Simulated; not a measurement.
## Molecular dynamics of C₅H₉FO

input.yaml

```yaml
crystal:
  periodic: [false, false, false]
  atoms:
    - { symbol: C, position_ang: [-0.326154, -0.131778, 1.849094] }
    - { symbol: C, position_ang: [-0.23303, -0.742358, 0.43029] }
    - { symbol: C, position_ang: [1.162413, -0.608023, -0.295344] }
    - { symbol: C, position_ang: [0.49917, 0.209168, -1.47503] }
    - { symbol: F, position_ang: [0.855966, 1.594805, -1.496527] }
    - { symbol: C, position_ang: [-0.928311, 0.138756, -0.734976] }
    - { symbol: O, position_ang: [-1.333043, 1.48602, -0.401618] }
    - { symbol: H, position_ang: [-1.324236, -0.32312, 2.285885] }
    - { symbol: H, position_ang: [0.440583, -0.562109, 2.521257] }
    - { symbol: H, position_ang: [-0.184628, 0.964721, 1.792842] }
    - { symbol: H, position_ang: [-0.600866, -1.789342, 0.429413] }
    - { symbol: H, position_ang: [1.621888, -1.562265, -0.6175] }
    - { symbol: H, position_ang: [1.910064, -0.01419, 0.268628] }
    - { symbol: H, position_ang: [0.591346, -0.225395, -2.504079] }
    - { symbol: H, position_ang: [-1.735981, -0.41817, -1.274215] }
    - { symbol: H, position_ang: [-0.438184, 1.96068, -0.73382] }
magnetization:
  spin_polarized: true
basis:
  gaussian: { orbitals: STO-3G }
hamiltonian:
  xc: pbe
  dispersion: d4
md:
  timestep: 0.25
  n_steps: 400
  ensemble: nve
  temperature: 1500.0
  initial_velocities: maxwell_boltzmann
  seed: 663986
  masses: [{ species: H, mass: 10.0 }]
```

Run as:

```bash
$ dft run input.yaml --threads 2 --pin off --max-ram 3072MiB --backend cpu --events-out ev --progress --plain --runs-dir out
```

It starts from a relaxed structure.

Output, in part (step lines, the closing report, with atoms numbered from 0):

```
md step     0: t =     0.00 fs  T =  1500.0 K  F+E_penalty+E_count = -9951.81261494 eV  E_kin = 2.714460 eV  conserved = -9949.09815496 eV  (26 SCF iters)
md step     1: t =     0.25 fs  T =  1497.0 K  F+E_penalty+E_count = -9951.80716157 eV  E_kin = 2.708999 eV  conserved = -9949.09816235 eV  (23 SCF iters)
md step     2: t =     0.50 fs  T =  1487.8 K  F+E_penalty+E_count = -9951.79057994 eV  E_kin = 2.692422 eV  conserved = -9949.09815834 eV  (22 SCF iters)
md step     3: t =     0.75 fs  T =  1472.6 K  F+E_penalty+E_count = -9951.76298885 eV  E_kin = 2.664847 eV  conserved = -9949.09814216 eV  (23 SCF iters)
md step     4: t =     1.00 fs  T =  1451.4 K  F+E_penalty+E_count = -9951.72470150 eV  E_kin = 2.626588 eV  conserved = -9949.09811394 eV  (23 SCF iters)
md step     5: t =     1.25 fs  T =  1424.7 K  F+E_penalty+E_count = -9951.67622932 eV  E_kin = 2.578157 eV  conserved = -9949.09807240 eV  (22 SCF iters)
md step     6: t =     1.50 fs  T =  1392.7 K  F+E_penalty+E_count = -9951.61828724 eV  E_kin = 2.520269 eV  conserved = -9949.09801825 eV  (23 SCF iters)
md step     7: t =     1.75 fs  T =  1356.0 K  F+E_penalty+E_count = -9951.55178790 eV  E_kin = 2.453836 eV  conserved = -9949.09795183 eV  (23 SCF iters)
[... lines left out ...]
md step   397: t =    99.25 fs  T =   738.5 K  F+E_penalty+E_count = -9950.43368362 eV  E_kin = 1.336396 eV  conserved = -9949.09728759 eV  (21 SCF iters)
md step   398: t =    99.50 fs  T =   742.8 K  F+E_penalty+E_count = -9950.44141838 eV  E_kin = 1.344124 eV  conserved = -9949.09729418 eV  (22 SCF iters)
md step   399: t =    99.75 fs  T =   748.1 K  F+E_penalty+E_count = -9950.45118043 eV  E_kin = 1.353877 eV  conserved = -9949.09730298 eV  (22 SCF iters)
md step   400: t =   100.00 fs  T =   754.6 K  F+E_penalty+E_count = -9950.46282799 eV  E_kin = 1.365515 eV  conserved = -9949.09731348 eV  (27 SCF iters)
Total energy: -9950.46285460 eV, -365.6727652405 hartree
Atom 0 at    -0.410304    -0.111893     1.866673 Å, force     0.928743     1.796401    -4.420242 eV/Å
Atom 1 at    -0.232933    -0.811964     0.479281 Å, force     1.379469     0.312131    -1.648981 eV/Å
Atom 2 at     1.259546    -0.662324    -0.359906 Å, force    -1.149924     1.707134     3.033754 eV/Å
Atom 3 at     0.531898     0.248961    -1.410918 Å, force    -0.474729     0.572757     0.366692 eV/Å
Atom 4 at     0.899085     1.643163    -1.395683 Å, force    -0.566879    -0.413796     0.361401 eV/Å
Atom 5 at    -0.884686     0.105493    -0.696179 Å, force     0.617521    -1.311027     1.074668 eV/Å
Atom 6 at    -1.323986     1.401656    -0.358448 Å, force    -2.092777     0.159555     1.230635 eV/Å
Atom 7 at    -1.384508     0.041570     2.254498 Å, force    -1.997393    -0.660270     0.490414 eV/Å
Atom 8 at     0.251250    -0.550855     2.512025 Å, force     2.245249    -1.360809     3.049600 eV/Å
Atom 9 at    -0.086324     0.918159     1.594318 Å, force     0.206733    -0.040842     0.673304 eV/Å
Atom 10 at    -0.479874    -1.896611     0.373818 Å, force    -0.536137     0.368892     0.506804 eV/Å
Atom 11 at     1.554693    -1.645411    -0.776149 Å, force     0.623529     0.171477     0.230656 eV/Å
Atom 12 at     2.048933    -0.035415     0.277396 Å, force    -1.273267    -1.799300    -1.596792 eV/Å
Atom 13 at     0.425214    -0.016362    -2.451641 Å, force     0.688443    -1.015243    -1.635100 eV/Å
Atom 14 at    -1.678356    -0.488595    -1.160433 Å, force    -0.532041    -0.435424    -1.084850 eV/Å
Atom 15 at    -0.574868     1.864530    -0.842093 Å, force     1.933459     1.948366    -0.631961 eV/Å
Dipole moment:     0.281069    -0.166016    -0.186592 e Å
```

The steps, from the saved trajectory:

```json
{"time (fs)": "0", "T (K)": "1500", "potential energy less start (eV)": "0.000", "conserved less start (meV/atom)": "0.00"}
{"time (fs)": "3.25", "T (K)": "1076", "potential energy less start (eV)": "0.767", "conserved less start (meV/atom)": "0.05"}
{"time (fs)": "6.5", "T (K)": "742", "potential energy less start (eV)": "1.373", "conserved less start (meV/atom)": "0.06"}
{"time (fs)": "9.75", "T (K)": "836", "potential energy less start (eV)": "1.202", "conserved less start (meV/atom)": "0.03"}
{"time (fs)": "13", "T (K)": "653", "potential energy less start (eV)": "1.534", "conserved less start (meV/atom)": "0.05"}
{"time (fs)": "16.25", "T (K)": "490", "potential energy less start (eV)": "1.828", "conserved less start (meV/atom)": "0.06"}
{"time (fs)": "19.5", "T (K)": "576", "potential energy less start (eV)": "1.673", "conserved less start (meV/atom)": "0.05"}
{"time (fs)": "22.75", "T (K)": "676", "potential energy less start (eV)": "1.491", "conserved less start (meV/atom)": "0.03"}
{"time (fs)": "26", "T (K)": "550", "potential energy less start (eV)": "1.720", "conserved less start (meV/atom)": "0.06"}
{"time (fs)": "29.25", "T (K)": "653", "potential energy less start (eV)": "1.533", "conserved less start (meV/atom)": "0.05"}
{"time (fs)": "32.5", "T (K)": "830", "potential energy less start (eV)": "1.212", "conserved less start (meV/atom)": "0.03"}
{"time (fs)": "35.75", "T (K)": "700", "potential energy less start (eV)": "1.448", "conserved less start (meV/atom)": "0.05"}
{"time (fs)": "39", "T (K)": "679", "potential energy less start (eV)": "1.487", "conserved less start (meV/atom)": "0.05"}
{"time (fs)": "42.25", "T (K)": "850", "potential energy less start (eV)": "1.178", "conserved less start (meV/atom)": "0.04"}
{"time (fs)": "45.5", "T (K)": "965", "potential energy less start (eV)": "0.969", "conserved less start (meV/atom)": "0.03"}
{"time (fs)": "48.75", "T (K)": "819", "potential energy less start (eV)": "1.233", "conserved less start (meV/atom)": "0.05"}
{"time (fs)": "52", "T (K)": "749", "potential energy less start (eV)": "1.360", "conserved less start (meV/atom)": "0.05"}
{"time (fs)": "55.25", "T (K)": "824", "potential energy less start (eV)": "1.224", "conserved less start (meV/atom)": "0.04"}
{"time (fs)": "58.5", "T (K)": "718", "potential energy less start (eV)": "1.417", "conserved less start (meV/atom)": "0.04"}
{"time (fs)": "61.75", "T (K)": "552", "potential energy less start (eV)": "1.717", "conserved less start (meV/atom)": "0.05"}
{"time (fs)": "65", "T (K)": "474", "potential energy less start (eV)": "1.858", "conserved less start (meV/atom)": "0.05"}
{"time (fs)": "68.25", "T (K)": "519", "potential energy less start (eV)": "1.776", "conserved less start (meV/atom)": "0.05"}
{"time (fs)": "71.5", "T (K)": "661", "potential energy less start (eV)": "1.519", "conserved less start (meV/atom)": "0.04"}
{"time (fs)": "74.75", "T (K)": "716", "potential energy less start (eV)": "1.419", "conserved less start (meV/atom)": "0.05"}
{"time (fs)": "78", "T (K)": "747", "potential energy less start (eV)": "1.363", "conserved less start (meV/atom)": "0.05"}
{"time (fs)": "81.25", "T (K)": "777", "potential energy less start (eV)": "1.310", "conserved less start (meV/atom)": "0.05"}
{"time (fs)": "84.5", "T (K)": "817", "potential energy less start (eV)": "1.237", "conserved less start (meV/atom)": "0.05"}
{"time (fs)": "87.75", "T (K)": "932", "potential energy less start (eV)": "1.029", "conserved less start (meV/atom)": "0.04"}
{"time (fs)": "91", "T (K)": "984", "potential energy less start (eV)": "0.934", "conserved less start (meV/atom)": "0.04"}
{"time (fs)": "94.25", "T (K)": "875", "potential energy less start (eV)": "1.132", "conserved less start (meV/atom)": "0.04"}
{"time (fs)": "97.5", "T (K)": "743", "potential energy less start (eV)": "1.371", "conserved less start (meV/atom)": "0.05"}
```

The run went to its last step. The conserved energy stayed within 0.078 meV per atom of its start (net change 0.053 meV per atom), so the integration is sound. Over the second half the temperature averaged 0.49 of the 1500 K drawn at the start: a run that starts near a minimum puts about half its kinetic energy into the potential. A run of 0.1 ps of so small a system gives no equilibrium averages. Limits of this set-up: minimal basis.

The same pairs are bonded in the first frame and the last. Pairs count as bonded within 1.25 times the sum of covalent radii (0.12 Å more for H–H).

Last frame:

```xyz
16
Properties=species:S:1:pos:R:3
C -0.410 -0.112 1.867
C -0.233 -0.812 0.479
C 1.260 -0.662 -0.360
C 0.532 0.249 -1.411
F 0.899 1.643 -1.396
C -0.885 0.105 -0.696
O -1.324 1.402 -0.358
H -1.385 0.042 2.255
H 0.251 -0.551 2.512
H -0.086 0.918 1.594
H -0.480 -1.897 0.374
H 1.555 -1.645 -0.776
H 2.049 -0.035 0.277
H 0.425 -0.016 -2.452
H -1.678 -0.489 -1.160
H -0.575 1.865 -0.842
```

The run took 31 min on 2 threads of Arm Neoverse N1, on a shared host, peak memory 0.13 GiB.
